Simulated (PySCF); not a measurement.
PySCF input for 3-ethynylfuran (C₆H₄O), SMILES c1cocc1C#C, B3LYP/def2-TZVP. Geometry optimised at PBE0-D3(BJ)/def2-SVP.

```python
import numpy as np
from pyscf import gto, scf, dft, lo
from pyscf.data import radii
from pyscf.prop.polarizability import rks as pol

mol = gto.M(
    atom='''
    C     0.01896053   -2.97225365   -0.00000000
    C     0.00617882   -1.75922802    0.00000000
    C     0.00668001   -0.33959342    0.00000000
    C     1.14937960    0.53764135   -0.00000000
    C     0.64765914    1.80076403    0.00000000
    O    -0.70260270    1.77349517   -0.00000000
    C    -1.08768965    0.48929653   -0.00000000
    H     0.02734308   -4.04635872   -0.00000000
    H     2.19496210    0.24100174   -0.00000000
    H     1.10769054    2.78529875    0.00000000
    H    -2.15618491    0.29233590    0.00000000
    ''',
    basis='def2-TZVP',
    charge=0,
    spin=0,
    symmetry=True,
    max_memory=1600,
    verbose=4,
)
mf = dft.RKS(mol, xc='b3lyp').density_fit(auxbasis='def2-universal-jkfit')
mf.grids.level = 3
mf.conv_tol = 1e-10
mf.max_cycle = 100
mf.kernel()
mf.analyze()

# [left out here: the lines that compute and print the populations, bond orders and multipoles]
```

Log of the run:

```
[...]
MO #218 (A' #149), energy= 4.98643494029915 occ= 0
MO #219 (A' #150), energy= 5.04750264710932 occ= 0
MO #220 (A' #151), energy= 5.34958190588511 occ= 0
MO #221 (A" #70), energy= 5.37337822724916 occ= 0
MO #222 (A' #152), energy= 5.42167140146787 occ= 0
MO #223 (A' #153), energy= 5.53239938277228 occ= 0
MO #224 (A' #154), energy= 5.70620584653181 occ= 0
MO #225 (A" #71), energy= 5.76141633787558 occ= 0
MO #226 (A" #72), energy= 5.7811418683205 occ= 0
MO #227 (A' #155), energy= 5.87549281533942 occ= 0
MO #228 (A' #156), energy= 6.30884541094833 occ= 0
MO #229 (A' #157), energy= 6.48828707346511 occ= 0
MO #230 (A" #73), energy= 6.65046323107785 occ= 0
MO #231 (A' #158), energy= 6.76040439429842 occ= 0
MO #232 (A" #74), energy= 6.77805199025466 occ= 0
MO #233 (A' #159), energy= 7.18896589879955 occ= 0
MO #234 (A' #160), energy= 7.23103418063083 occ= 0
MO #235 (A' #161), energy= 22.1964410702042 occ= 0
MO #236 (A' #162), energy= 22.5141046706725 occ= 0
MO #237 (A' #163), energy= 22.6769288926932 occ= 0
MO #238 (A' #164), energy= 22.7530013439605 occ= 0
MO #239 (A' #165), energy= 23.2375342385569 occ= 0
MO #240 (A' #166), energy= 23.8238871436072 occ= 0
MO #241 (A' #167), energy= 43.992680565073 occ= 0
 ** Mulliken pop on meta-lowdin orthogonal AOs  **
 ** Mulliken pop  **
pop of  0 C 1s            1.99988
pop of  0 C 2s            1.00190
pop of  0 C 3s            0.00606
pop of  0 C 4s            0.00064
pop of  0 C 5s            0.00016
pop of  0 C 2px           1.00459
pop of  0 C 2py           1.14445
pop of  0 C 2pz           1.03551
pop of  0 C 3px           0.00087
pop of  0 C 3py           0.00548
pop of  0 C 3pz           0.00218
pop of  0 C 4px           0.00090
pop of  0 C 4py           0.00197
pop of  0 C 4pz           0.00070
pop of  0 C 3dxy          0.00030
pop of  0 C 3dyz          0.00024
pop of  0 C 3dz^2         0.00086
pop of  0 C 3dxz          0.00000
pop of  0 C 3dx2-y2       0.00250
pop of  0 C 4dxy          0.00031
pop of  0 C 4dyz          0.00034
pop of  0 C 4dz^2         0.00003
pop of  0 C 4dxz          0.00000
pop of  0 C 4dx2-y2       0.00008
pop of  0 C 4f-3          0.00212
pop of  0 C 4f-2          0.00000
pop of  0 C 4f-1          0.00130
pop of  0 C 4f+0          0.00014
pop of  0 C 4f+1          0.00002
pop of  0 C 4f+2          0.00024
pop of  0 C 4f+3          0.00030
pop of  1 C 1s            1.99988
pop of  1 C 2s            0.93202
pop of  1 C 3s            0.00645
pop of  1 C 4s            0.00084
pop of  1 C 5s            0.00022
pop of  1 C 2px           0.99499
pop of  1 C 2py           1.08270
pop of  1 C 2pz           0.99210
pop of  1 C 3px           0.00301
pop of  1 C 3py           0.00515
pop of  1 C 3pz           0.00047
pop of  1 C 4px           0.00056
pop of  1 C 4py           0.00160
pop of  1 C 4pz           0.00017
pop of  1 C 3dxy          0.00041
pop of  1 C 3dyz          0.00076
pop of  1 C 3dz^2         0.00086
pop of  1 C 3dxz          0.00012
pop of  1 C 3dx2-y2       0.00222
pop of  1 C 4dxy          0.00060
pop of  1 C 4dyz          0.00025
pop of  1 C 4dz^2         0.00001
pop of  1 C 4dxz          0.00004
pop of  1 C 4dx2-y2       0.00004
pop of  1 C 4f-3          0.00190
pop of  1 C 4f-2          0.00002
pop of  1 C 4f-1          0.00117
pop of  1 C 4f+0          0.00021
pop of  1 C 4f+1          0.00003
pop of  1 C 4f+2          0.00032
pop of  1 C 4f+3          0.00041
pop of  2 C 1s            1.99988
pop of  2 C 2s            0.91776
pop of  2 C 3s            0.00443
pop of  2 C 4s            0.00094
pop of  2 C 5s            0.00017
pop of  2 C 2px           1.02181
pop of  2 C 2py           1.00720
pop of  2 C 2pz           1.07581
pop of  2 C 3px           0.00495
pop of  2 C 3py           0.00431
pop of  2 C 3pz           0.00171
pop of  2 C 4px           0.00051
pop of  2 C 4py           0.00221
pop of  2 C 4pz           0.00007
pop of  2 C 3dxy          0.00126
pop of  2 C 3dyz          0.00076
pop of  2 C 3dz^2         0.00247
pop of  2 C 3dxz          0.00088
pop of  2 C 3dx2-y2       0.00094
pop of  2 C 4dxy          0.00043
pop of  2 C 4dyz          0.00011
pop of  2 C 4dz^2         0.00016
pop of  2 C 4dxz          0.00005
pop of  2 C 4dx2-y2       0.00068
pop of  2 C 4f-3          0.00101
pop of  2 C 4f-2          0.00003
pop of  2 C 4f-1          0.00084
pop of  2 C 4f+0          0.00053
pop of  2 C 4f+1          0.00046
pop of  2 C 4f+2          0.00010
pop of  2 C 4f+3          0.00018
pop of  3 C 1s            1.99988
pop of  3 C 2s            0.98400
pop of  3 C 3s            0.00397
pop of  3 C 4s            0.00043
pop of  3 C 5s            0.00008
pop of  3 C 2px           1.08119
pop of  3 C 2py           1.01420
pop of  3 C 2pz           1.06239
pop of  3 C 3px           0.00410
pop of  3 C 3py           0.00601
pop of  3 C 3pz           0.00310
pop of  3 C 4px           0.00077
pop of  3 C 4py           0.00097
pop of  3 C 4pz           0.00029
pop of  3 C 3dxy          0.00173
pop of  3 C 3dyz          0.00072
pop of  3 C 3dz^2         0.00244
pop of  3 C 3dxz          0.00071
pop of  3 C 3dx2-y2       0.00112
pop of  3 C 4dxy          0.00029
pop of  3 C 4dyz          0.00007
pop of  3 C 4dz^2         0.00018
pop of  3 C 4dxz          0.00010
pop of  3 C 4dx2-y2       0.00065
pop of  3 C 4f-3          0.00061
pop of  3 C 4f-2          0.00004
pop of  3 C 4f-1          0.00039
pop of  3 C 4f+0          0.00036
pop of  3 C 4f+1          0.00084
pop of  3 C 4f+2          0.00004
pop of  3 C 4f+3          0.00052
pop of  4 C 1s            1.99989
pop of  4 C 2s            0.96614
pop of  4 C 3s            0.00522
pop of  4 C 4s            0.00060
pop of  4 C 5s            0.00013
pop of  4 C 2px           0.77396
pop of  4 C 2py           1.10346
pop of  4 C 2pz           1.07506
pop of  4 C 3px           0.00986
pop of  4 C 3py           0.00591
pop of  4 C 3pz           0.00438
pop of  4 C 4px           0.00061
pop of  4 C 4py           0.00075
pop of  4 C 4pz           0.00036
pop of  4 C 3dxy          0.00197
pop of  4 C 3dyz          0.00112
pop of  4 C 3dz^2         0.00227
pop of  4 C 3dxz          0.00214
pop of  4 C 3dx2-y2       0.00255
pop of  4 C 4dxy          0.00065
pop of  4 C 4dyz          0.00017
pop of  4 C 4dz^2         0.00017
pop of  4 C 4dxz          0.00007
pop of  4 C 4dx2-y2       0.00042
pop of  4 C 4f-3          0.00010
pop of  4 C 4f-2          0.00007
pop of  4 C 4f-1          0.00094
pop of  4 C 4f+0          0.00045
pop of  4 C 4f+1          0.00048
pop of  4 C 4f+2          0.00003
pop of  4 C 4f+3          0.00099
pop of  5 O 1s            1.99994
pop of  5 O 2s            1.57372
pop of  5 O 3s            0.00422
pop of  5 O 4s            0.00052
pop of  5 O 5s            0.00001
pop of  5 O 2px           1.42288
pop of  5 O 2py           1.53227
pop of  5 O 2pz           1.65920
pop of  5 O 3px           0.00604
pop of  5 O 3py           0.00489
pop of  5 O 3pz           0.00215
pop of  5 O 4px           0.00010
pop of  5 O 4py           0.00014
pop of  5 O 4pz           0.00024
pop of  5 O 3dxy          0.00139
pop of  5 O 3dyz          0.00192
pop of  5 O 3dz^2         0.00331
pop of  5 O 3dxz          0.00135
pop of  5 O 3dx2-y2       0.00444
pop of  5 O 4dxy          0.00011
pop of  5 O 4dyz          0.00008
pop of  5 O 4dz^2         0.00036
pop of  5 O 4dxz          0.00004
pop of  5 O 4dx2-y2       0.00018
pop of  5 O 4f-3          0.00008
pop of  5 O 4f-2          0.00004
pop of  5 O 4f-1          0.00020
pop of  5 O 4f+0          0.00017
pop of  5 O 4f+1          0.00019
pop of  5 O 4f+2          0.00000
pop of  5 O 4f+3          0.00036
pop of  6 C 1s            1.99989
pop of  6 C 2s            0.96945
pop of  6 C 3s            0.00524
pop of  6 C 4s            0.00069
pop of  6 C 5s            0.00014
pop of  6 C 2px           1.09268
pop of  6 C 2py           0.78137
pop of  6 C 2pz           1.05925
pop of  6 C 3px           0.00502
pop of  6 C 3py           0.01076
pop of  6 C 3pz           0.00490
pop of  6 C 4px           0.00082
pop of  6 C 4py           0.00083
pop of  6 C 4pz           0.00025
pop of  6 C 3dxy          0.00275
pop of  6 C 3dyz          0.00219
pop of  6 C 3dz^2         0.00226
pop of  6 C 3dxz          0.00095
pop of  6 C 3dx2-y2       0.00179
pop of  6 C 4dxy          0.00027
pop of  6 C 4dyz          0.00006
pop of  6 C 4dz^2         0.00018
pop of  6 C 4dxz          0.00019
pop of  6 C 4dx2-y2       0.00089
pop of  6 C 4f-3          0.00046
pop of  6 C 4f-2          0.00004
pop of  6 C 4f-1          0.00042
pop of  6 C 4f+0          0.00045
pop of  6 C 4f+1          0.00099
pop of  6 C 4f+2          0.00007
pop of  6 C 4f+3          0.00062
pop of  7 H 1s            0.81494
pop of  7 H 2s            0.00695
pop of  7 H 3s            0.00402
pop of  7 H 2px           0.00013
pop of  7 H 2py           0.00112
pop of  7 H 2pz           0.00018
pop of  8 H 1s            0.85173
pop of  8 H 2s            0.00545
pop of  8 H 3s            0.00306
pop of  8 H 2px           0.00072
pop of  8 H 2py           0.00011
pop of  8 H 2pz           0.00018
pop of  9 H 1s            0.84844
pop of  9 H 2s            0.00662
pop of  9 H 3s            0.00337
pop of  9 H 2px           0.00031
pop of  9 H 2py           0.00075
pop of  9 H 2pz           0.00028
pop of  10 H 1s           0.84429
pop of  10 H 2s           0.00672
pop of  10 H 3s           0.00348
pop of  10 H 2px          0.00087
pop of  10 H 2py          0.00020
pop of  10 H 2pz          0.00031
 [note: PySCF takes these on meta-Lowdin orbitals]
 ** Mulliken atomic charges  **
charge of    0C =     -0.21404
charge of    1C =     -0.02957
charge of    2C =     -0.05264
charge of    3C =     -0.17219
charge of    4C =      0.03908
charge of    5O =     -0.22055
charge of    6C =      0.05413
charge of    7H =      0.17267
charge of    8H =      0.13874
charge of    9H =      0.14023
charge of   10H =      0.14413
Dipole moment(X, Y, Z, Debye):  0.33482,  0.37164,  0.00000
Mulliken charges [-0.1431 -0.0144 -0.0327 -0.2257  0.0346 -0.2133 -0.0114  0.1871  0.1288
  0.1425  0.1477] spin [0. 0. 0. 0. 0. 0. 0. 0. 0. 0. 0.]
lowdin charges [-0.0897 -0.0717 -0.181  -0.1341 -0.239   0.3567 -0.191   0.1294  0.1472
  0.1341  0.139 ] spin [0. 0. 0. 0. 0. 0. 0. 0. 0. 0. 0.]
meta_lowdin charges [-0.214  -0.0296 -0.0526 -0.1722  0.0391 -0.2206  0.0541  0.1727  0.1387
  0.1402  0.1441] spin [0. 0. 0. 0. 0. 0. 0. 0. 0. 0. 0.]
IAO charges [-0.2407 -0.0229 -0.0687 -0.2039  0.0149 -0.2288  0.0319  0.2014  0.1695
  0.1716  0.1757] spin [0. 0. 0. 0. 0. 0. 0. 0. 0. 0. 0.]
bond order C1-C2: Mayer 2.889, Wiberg (Lowdin) 2.892
bond order C1-C3: Mayer -0.076, Wiberg (Lowdin) 0.285
bond order C2-C3: Mayer 1.198, Wiberg (Lowdin) 1.289
bond order C2-C4: Mayer -0.016, Wiberg (Lowdin) 0.162
bond order C3-C4: Mayer 1.183, Wiberg (Lowdin) 1.284
bond order C3-C5: Mayer -0.017, Wiberg (Lowdin) 0.301
bond order C4-C5: Mayer 1.671, Wiberg (Lowdin) 1.819
bond order C3-O6: Mayer 0.015, Wiberg (Lowdin) 0.201
bond order C4-O6: Mayer 0.051, Wiberg (Lowdin) 0.211
bond order C5-O6: Mayer 1.081, Wiberg (Lowdin) 1.546
bond order C2-C7: Mayer 0.005, Wiberg (Lowdin) 0.218
bond order C3-C7: Mayer 1.562, Wiberg (Lowdin) 1.618
bond order C4-C7: Mayer 0.050, Wiberg (Lowdin) 0.288
bond order C5-C7: Mayer 0.102, Wiberg (Lowdin) 0.349
bond order O6-C7: Mayer 1.127, Wiberg (Lowdin) 1.586
bond order C1-H8: Mayer 0.898, Wiberg (Lowdin) 0.917
bond order C2-H8: Mayer 0.066, Wiberg (Lowdin) 0.123
bond order C4-H9: Mayer 0.960, Wiberg (Lowdin) 0.844
bond order C5-H10: Mayer 0.964, Wiberg (Lowdin) 0.876
bond order C7-H11: Mayer 0.955, Wiberg (Lowdin) 0.871
dipole / D [0.3348 0.3716 0.    ] traceless quadrupole (Buckingham) / D A [[ 2.2794  3.0816  0.    ]
 [ 3.0816  5.4726  0.    ]
 [ 0.      0.     -7.752 ]]
ESP charges [-0.3382 -0.213   0.4341 -0.4224 -0.0276 -0.1156 -0.1879  0.2843  0.2289
  0.1675  0.1898]
Isotropic polarizability 69.811593371
Polarizability anisotropy 59.0189677742
```

Self-consistency was reached.

Cost: around 90 core-seconds (rough).
